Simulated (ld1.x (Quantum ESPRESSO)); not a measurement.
**Scattering properties, TM potential for silver**

ld1.x (Quantum ESPRESSO) 7.5 input, shortened:

```
&input
   title='Ag', zed=47., rel=1, dft='BP', iswitch=3,
   config='[Kr] 4d9.5 5s0 5p0'
 /
 &inputp
   pseudotype=2, tm=.true., lloc=1,
   nlcc=.false.
 /
3
5S  1  0   0.00   0.00  1.80  1.80  0.0
4D  3  2   9.50   0.00  1.60  1.60  0.0
5P  2  1   0.00   0.00  2.95  2.95  0.0
 &test
   configts(1)='4d9.5 5s0 5p0'
 /
```

The phase is arctan(r·u′/u) with u = r·R(r), unwrapped; energies in Ry, scanned from -4 to 5 Ry. A pole is an energy at which the radial function vanishes at the test radius. The pseudo phase is shifted by a multiple of π to meet the all-electron one at the reference energy, and phase errors are pseudo minus all-electron; the curves can meet again beyond the range given. Levels narrower than the energy grid can be missing from the lists of poles.

```json
{"channel": "s", "radius (bohr)": "3.22", "reference energy (Ry)": "-1.17", "poles, all-electron": "-0.46, 4.86", "poles, pseudo": "-0.49, 2.43", "unbroken range about the reference energy with phases within 0.05 rad": "below 0.4", "phase error 1 Ry above the reference energy (rad)": "-0.015"}
{"channel": "p", "radius (bohr)": "3.22", "reference energy (Ry)": "-0.73", "poles, all-electron": "0.43", "poles, pseudo": "0.39, 4.71", "unbroken range about the reference energy with phases within 0.05 rad": "below 1.6", "phase error 1 Ry above the reference energy (rad)": "-0.006"}
{"channel": "d", "radius (bohr)": "3.22", "reference energy (Ry)": "-1.63", "poles, all-electron": "-1.57, 2.12", "poles, pseudo": "-1.57, 2.93", "unbroken range about the reference energy with phases within 0.05 rad": "below -0.4", "phase error 1 Ry above the reference energy (rad)": "+0.029"}
```

Phases in the p channel:

| E (Ry) | all-electron | pseudo |
| --- | --- | --- |
| -4.00 | 1.389 | 1.388 |
| -3.76 | 1.380 | 1.379 |
| -3.52 | 1.371 | 1.370 |
| -3.28 | 1.360 | 1.359 |
| -3.04 | 1.347 | 1.346 |
| -2.80 | 1.331 | 1.330 |
| -2.56 | 1.311 | 1.310 |
| -2.32 | 1.286 | 1.285 |
| -2.08 | 1.253 | 1.251 |
| -1.84 | 1.205 | 1.204 |
| -1.60 | 1.132 | 1.130 |
| -1.36 | 1.005 | 1.003 |
| -1.12 | 0.736 | 0.734 |
| -0.88 | 0.071 | 0.070 |
| -0.64 | -0.805 | -0.806 |
| -0.40 | -1.212 | -1.213 |
| -0.16 | -1.388 | -1.391 |
| 0.08 | -1.485 | -1.489 |
| 0.32 | -1.548 | -1.555 |
| 0.56 | -1.596 | -1.605 |
| 0.80 | -1.636 | -1.649 |
| 1.04 | -1.673 | -1.692 |
| 1.28 | -1.711 | -1.739 |
| 1.52 | -1.754 | -1.799 |
| 1.76 | -1.806 | -1.886 |
| 2.00 | -1.879 | -2.038 |
| 2.24 | -1.993 | -2.380 |
| 2.48 | -2.202 | -3.227 |
| 2.72 | -2.659 | -4.017 |
| 2.96 | -3.470 | -4.326 |
| 3.20 | -4.039 | -4.464 |
| 3.44 | -4.294 | -4.543 |
| 3.68 | -4.423 | -4.594 |
| 3.92 | -4.500 | -4.631 |
| 4.16 | -4.552 | -4.661 |
| 4.40 | -4.589 | -4.685 |
| 4.64 | -4.618 | -4.707 |
| 4.88 | -4.641 | -4.726 |

The calculation behind this took 3.2 s (wall time) on one thread (processor not recorded).
